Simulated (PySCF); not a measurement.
# Removing the step error of a finite difference

System: C$_{2}$H$_{6}$BFS$_{2}$, singlet, at a GFN2-xTB geometry, atoms displaced at random by about 0.08 Å a coordinate. Level: HF/STO-3G, gradient (PySCF). Sums are taken with unrounded values, so a last digit can differ.

Central differences of the energy along z of atom 7 gave a gradient component of 0.009489 Eh/bohr at step 0.05 and 0.008721 Eh/bohr at step 0.2 (atomic units).

### Question
Extrapolate to zero step.

### Answer
The leading error of a symmetric difference goes as h², so A(h) = A0 + c h². Then c = (0.008721 - (0.009489))/(0.2² - 0.05²) = -0.0205 (atomic units) and A0 = 0.009489 - c × 0.05² = 0.009540 Eh/bohr. The analytic value from the same program and level is 0.009541 Eh/bohr: the smaller step missed it by -0.000052, the extrapolation by -0.000001.
